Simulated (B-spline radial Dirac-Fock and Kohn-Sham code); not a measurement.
Fm 3p1/2: cross section and angular parameters

System: the free fermium atom in the configuration [Rn] 5f12 7s2; threshold 6784.9 eV (orbital energy of the model). Level of theory: Dirac-Hartree-Slater photoionisation with a Latter tail; cross sections with all multipoles, angular parameters from the dipole term and its interference with E2; a radial B-spline solver.

Input of the calculation (task.json; shells as n, l, electrons):

```json
{"items": [{
  "Z": 100,
  "q": 0,
  "cfg": [[1, 0, 2], [2, 0, 2], [2, 1, 6], [3, 0, 2], [3, 1, 6], [3, 2, 10], [4, 0, 2], [4, 1, 6], [4, 2, 10], [4, 3, 14], [5, 0, 2], [5, 1, 6], [5, 2, 10], [5, 3, 12], [6, 0, 2], [6, 1, 6], [7, 0, 2]],
  "A": 257,
  "rrms": 5.8852,
  "do": "xps",
  "hv": [52.9, 54.5, 60, 80, 86.2, 88.3, 90.3, 92.1, 128.0, 143.0, 182.0, 195.0, 200, 206.0, 414.0, 459.0, 524.0, 1080.0, 2000, 4930.0, 5414.7, 7530.0, 7660.0, 9251.7, 10100.0, 12000, 12200.0, 13700.0, 13800.0, 15000]
}]}
```

Launch: `python xray2_run.py task.json out`

```csv
hν (eV),σ (kb),β,γ,δ
7530,12.1,1.050,0.828,0.161
7660,?,?,?,?
9251.7,9.35,1.415,0.346,0.016
10100,8.26,1.479,0.186,0.002
12000,6.32,1.548,0.041,-0.007
12200,6.15,1.553,0.037,-0.007
13700,5.04,1.573,0.055,-0.006
13800,4.98,1.574,0.059,-0.006
15000,4.29,1.581,0.113,-0.004
```

Question: Give the values at 7660 eV.

Answer: σ = 11.8 kb, β = 1.106, γ = 0.811, δ = 0.134.
